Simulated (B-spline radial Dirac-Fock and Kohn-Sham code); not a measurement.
Calculated with an atomic code on a B-spline grid, using Dirac-Fock ΔSCF + Breit + QED. Correlation and solid-state effects are left out.

**Question.** Identify the element and charge state from the binding energies below (tabulated ground configuration; the least bound level is included).

| level | binding energy (eV) |
| --- | --- |
| 1s | 84154.9 |
| 2s | 17702.2 |
| 2p1/2 | 17097.3 |
| 2p3/2 | 15266.1 |
| 3s | 6480.2 |
| 3p3/2 | 5778.7 |
| 3d | 5344.7 |

**Answer.** Au⁵⁴⁺: Z = 79 with 25 electrons, [Ar] 3d7. The hydrogen-like estimate √(E/Ry) = 78.6 for the K level lies 0.4 below Z (screening lowers it, relativity raises it); the outermost level, at 5344.7 eV, points to the charge.

**Question.** Identify the element and charge state from the binding energies below (tabulated ground configuration; the least bound level is included).

```csv
level,binding energy (eV)
1s,63228.3
2s,12356.6
2p3/2,10807.4
3s,4168.9
3p3/2,3713.7
3d5/2,3304.0
4s,1977.3
```

**Answer.** Yb⁴⁰⁺: Z = 70 with 30 electrons, [Ar] 3d10 4s2. The hydrogen-like estimate √(E/Ry) = 68.2 for the K level lies 1.8 below Z (screening lowers it, relativity raises it); the outermost level, at 1977.3 eV, points to the charge.

**Question.** An atom or ion in its tabulated ground configuration has these computed binding energies (the last is its least bound level). Which is it?

```csv
level,binding energy (eV)
K,94960.6
L1,18804.2
M3,5121.0
M5,4512.1
N1,2614.0
N3,2301.9
"N4,5",2065.4
```

**Answer.** Po⁴¹⁺: Z = 84 with 43 electrons, [Kr] 4d7. The hydrogen-like estimate √(E/Ry) = 83.5 for the K level lies 0.5 below Z (screening lowers it, relativity raises it); the outermost level, at 2065.4 eV, points to the charge.

**Question.** Identify the element and charge state from the binding energies below (tabulated ground configuration; the least bound level is included).

```
level  binding energy (eV)
2p1/2              20853.3
   3s               7458.0
3p1/2               7136.9
3d3/2               5950.8
3d5/2               5808.2
   4s               3558.6
   4p               3264.2
```

**Answer.** Fr⁵³⁺: Z = 87 with 34 electrons, [Ar] 3d10 4s2 4p4.
